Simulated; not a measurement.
Values are calculated unless marked as measured or tabulated.
Rb4+, configuration [Ar] 3d10 4s2 4p3. Code: a radial shooting solver on a logarithmic mesh with Libxc functionals. Model: Dirac Kohn-Sham, PBE, spin-unpolarised, spherical densities, finite nucleus; open shells fill j = l - 1/2 first; Fermi nuclear charge, rms radius 4.2036 fm.

Normalised radial functions P(r) = r R(r) (large component), r in bohr:

r	4p1/2	4d5/2
0.004593	0.0060	0.0000
0.005221	0.0074	0.0000
0.005981	0.0093	0.0001
0.006853	0.0116	0.0001
0.007851	0.0145	0.0001
0.008995	0.0182	0.0002
0.01031	0.0228	0.0003
0.01171	0.0281	0.0004
0.01342	0.0350	0.0006
0.01537	0.0435	0.0009
0.01761	0.0538	0.0013
0.02018	0.0663	0.0019
0.02312	0.0812	0.0027
0.02649	0.0987	0.0039
0.0301	0.1178	0.0055
0.03449	0.1406	0.0078
0.03951	0.1659	0.0111
0.04527	0.1930	0.0156
0.05186	0.2207	0.0218
0.05942	0.2473	0.0300
0.06753	0.2691	0.0403
0.07737	0.2860	0.0544
0.08864	0.2925	0.0724
0.1016	0.2844	0.0949
0.1164	0.2577	0.1223
0.1333	0.2089	0.1546
0.1515	0.1412	0.1889
0.1736	0.0471	0.2283
0.1989	-0.0650	0.2685
0.2278	-0.1863	0.3064
0.261	-0.3033	0.3376
0.2991	-0.3998	0.3571
0.3399	-0.4560	0.3601
0.3894	-0.4640	0.3421
0.4461	-0.4085	0.2986
0.5111	-0.2874	0.2278
0.5856	-0.1080	0.1301
0.6709	0.1126	0.0084
0.7686	0.3501	-0.1316
0.8736	0.5633	-0.2728
1.001	0.7521	-0.4232
1.147	0.8789	-0.5621
1.314	0.9278	-0.6756
1.505	0.8946	-0.7496
1.724	0.7900	-0.7736
1.96	0.6479	-0.7477
2.245	0.4799	-0.6741
2.572	0.3225	-0.5652
2.947	0.1945	-0.4368
3.377	0.1035	-0.3070
3.869	0.0479	-0.1936
4.397	0.0200	-0.1124
5.037	0.0067	-0.0554
5.771	0.0018	-0.0235
6.612	0.0004	-0.0084

4p1/2: eigenvalue -61.218 eV, 2 radial nodes at r = 0.184, 0.627 bohr, <r> = 1.50 bohr, 90 % of the charge inside 2.20 bohr. 4d5/2 (empty): eigenvalue -35.129 eV, 1 radial node at r = 0.677 bohr, <r> = 1.99 bohr, 90 % of the charge inside 2.99 bohr.

The run behind this took 0.1 s of wall time on one thread (processor not recorded).
